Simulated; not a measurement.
Input (wB97X-V/def2-TZVP):

Input:
```yaml
crystal:
  periodic: [false, false, false]
  atoms:
    - {symbol: Pd, position_ang: [-0.00000000, -0.00000000, -0.03278078]}
    - {symbol: H, position_ang: [0.00000000, 0.00000000, 1.50791597]}
basis:
  gaussian:
    orbitals: def2-TZVP
hamiltonian:
  xc: {name: wB97X-V}
magnetization: {spin_polarized: true, initial_magnetization: 1}
relax: {f_tol: 0.003, max_steps: 100}
```

End of the output:

```
104 factors; integrals over basis functions are off by at most 2.8e-5 eV
mean field: 0.22 GiB planned
mean field evaluation 1: about -3490.8564 eV, gradient 3.3e1 eV
mean field evaluation 2: about -3487.7027 eV, gradient 5.1e1 eV
mean field evaluation 4: about -3494.4988 eV, gradient 8.2e-1 eV
mean field evaluation 8: about -3494.5073 eV, gradient 4.2e-2 eV
mean field evaluation 16: about -3494.5437 eV, gradient 6.2e-4 eV
mean field evaluation 32: about -3494.5437 eV, gradient 8.1e-6 eV
mean field -3494.54374593 eV, -128.4221139762 hartree, gradient 8.1e-6 eV, S^2 0.751083; 2 other end points of the search recorded, 0 dependent functions left out
the calculation of the forces begins
reference -3494.54374840 eV, -128.4221140668 hartree; 10, 9 occupied and 36, 37 virtual orbitals, 403 factors
relax step   1: F+E_penalty+E_count = -3494.54374593 eV  Δ(F+E_penalty+E_count) = +0.000e0 eV  max|allowed force component| = 3.303e-2 eV/Å  Δτ_max = 0.0000 Å  (142 SCF iters, accepted)
these checks for a lower state are left out or cut short: starts, cluster_reference, orbital_swaps, neighbouring_geometries, increment
integrals: 0.02 GiB planned
403 factors; their error is unknown
integrals: 0.05 GiB planned
104 factors; integrals over basis functions are off by at most 2.8e-5 eV
mean field: 0.22 GiB planned
mean field -3494.54378043 eV, -128.4221152439 hartree, gradient 6.4e-5 eV, S^2 0.751084; 0 other end points of the search recorded, 0 dependent functions left out
the calculation of the forces begins
reference -3494.54378289 eV, -128.4221153342 hartree; 10, 9 occupied and 36, 37 virtual orbitals, 403 factors
relax step   2: F+E_penalty+E_count = -3494.54378043 eV  Δ(F+E_penalty+E_count) = -3.450e-5 eV  max|allowed force component| = 7.312e-3 eV/Å  Δτ_max = 0.0009 Å  (63 SCF iters, accepted)
these checks for a lower state are left out or cut short: starts, cluster_reference, orbital_swaps, neighbouring_geometries, increment
integrals: 0.02 GiB planned
403 factors; their error is unknown
integrals: 0.05 GiB planned
104 factors; integrals over basis functions are off by at most 2.8e-5 eV
mean field: 0.22 GiB planned
mean field -3494.54378223 eV, -128.4221153100 hartree, gradient 2.5e-5 eV, S^2 0.751084; 0 other end points of the search recorded, 0 dependent functions left out
the calculation of the forces begins
reference -3494.54378468 eV, -128.4221154003 hartree; 10, 9 occupied and 36, 37 virtual orbitals, 403 factors
relax step   3: F+E_penalty+E_count = -3494.54378223 eV  Δ(F+E_penalty+E_count) = -1.800e-6 eV  max|allowed force component| = 3.901e-5 eV/Å  Δτ_max = 0.0002 Å  (61 SCF iters, accepted)
integrals: 0.02 GiB planned
403 factors; their error is unknown
integrals: 0.05 GiB planned
104 factors; integrals over basis functions are off by at most 2.8e-5 eV
mean field: 0.22 GiB planned
mean field evaluation 64: about -3494.5438 eV, gradient 6.1e-5 eV
mean field -3494.54378223 eV, -128.4221153100 hartree, gradient 2.5e-5 eV, S^2 0.751084; 3 other end points of the search recorded, 0 dependent functions left out
the calculation of the forces begins
reference -3494.54378468 eV, -128.4221154003 hartree; 10, 9 occupied and 36, 37 virtual orbitals, 403 factors
Total energy: -3494.54378468 eV, -128.4221154003 hartree
Atom 0 at    -0.000000    -0.000000    -0.033880 Å, force    -0.000000    -0.000000    -0.000039 eV/Å
Atom 1 at     0.000000     0.000000     1.509016 Å, force     0.000000     0.000000     0.000039 eV/Å
Dipole moment:    -0.000000     0.000000    -0.513511 e Å
```

The spin state was set by rule; other spins were not relaxed.
